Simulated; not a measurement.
GeC₄⁺. The state is a doublet with charge 1. Geometry B3LYP-D4/def2-SVP.

| atom | x (Å) | y (Å) | z (Å) |
| --- | --- | --- | --- |
| Ge1 | -0.0167 | 0.0051 | 0.0107 |
| C2 | 1.4845 | -0.3144 | -0.9126 |
| C3 | -1.4427 | 0.3130 | 0.8892 |
| C4 | -2.5366 | 0.5378 | 1.5576 |
| C5 | 2.5114 | -0.5415 | -1.5450 |

At HF/STO-3G the charge 1 doublet is spin-contaminated (final ⟨S²⟩ up to 2.10, 0.75 for a pure state). Another isomer (doublet) lies 4.52 eV lower at PBE0-D4/def2-TZVP; other spin states weren't run for this one.

Question: Estimate the α-spin orbital energies around the gap (eV) with HF/STO-3G, PBE-D4/def2-TZVP, r2SCAN-D4/def2-TZVP, PBE0-D4/def2-SVP, PBE0-D4/def2-TZVP.

Answer: 
```csv
orbital,HF/STO-3G,PBE-D4/def2-TZVP,r2SCAN-D4/def2-TZVP,PBE0-D4/def2-SVP,PBE0-D4/def2-TZVP
HOMO−13,-31.39,-39.01,-39.70,-43.14,-42.99
HOMO−12,-28.70,-39.01,-39.70,-43.13,-42.92
HOMO−11,-28.64,-38.82,-39.52,-42.96,-42.77
HOMO−10,-28.60,-38.82,-39.52,-42.96,-42.77
HOMO−9,-28.55,-25.72,-27.29,-28.76,-28.93
HOMO−8,-28.53,-25.14,-25.70,-26.92,-27.06
HOMO−7,-25.64,-22.11,-22.63,-23.96,-23.92
HOMO−6,-22.93,-19.49,-20.03,-21.12,-21.12
HOMO−5,-20.12,-14.86,-16.90,-18.29,-18.27
HOMO−4,-17.36,-14.52,-15.15,-16.33,-16.25
HOMO−3,-17.06,-14.52,-15.15,-16.33,-16.25
HOMO−2,-16.34,-13.73,-13.69,-14.45,-14.40
HOMO−1,-15.03,-13.73,-13.69,-14.45,-14.40
HOMO,-13.81,-13.61,-12.84,-13.55,-13.69
LUMO,-4.27,-10.57,-10.48,-9.83,-9.78
LUMO+1,-3.29,-10.57,-10.48,-9.83,-9.78
LUMO+2,0.75,-8.88,-8.58,-7.75,-7.77
LUMO+3,3.73,-7.16,-6.96,-6.10,-6.07
LUMO+4,4.21,-7.16,-6.96,-6.10,-6.07
LUMO+5,6.17,-4.81,-4.21,-3.27,-3.34
β HOMO,-15.75,-12.90,-12.70,-13.54,-13.67
β LUMO,-2.83,-12.53,-11.80,-11.24,-11.30
```

Cost: 5 timed runs behind this (inputs of 5 atoms) needed 0.35 to 2.5 s of wall time each (median 1.3 s), on 4 threads of Intel Xeon 6975P-C. For example: PBE0-D4/def2-SVP single point, 0.8 s; PBE-D4/def2-TZVP single point, 1.3 s; PBE0-D4/def2-TZVP single point, 1.9 s; r2SCAN-D4/def2-TZVP single point, 2.5 s. Launch command: `dft run in.yaml --threads 4 --pin off --events-out ev --progress --plain --max-ram 4787MiB`. Each time covers all that its run computed. The hosts were shared, and the program was a development build.
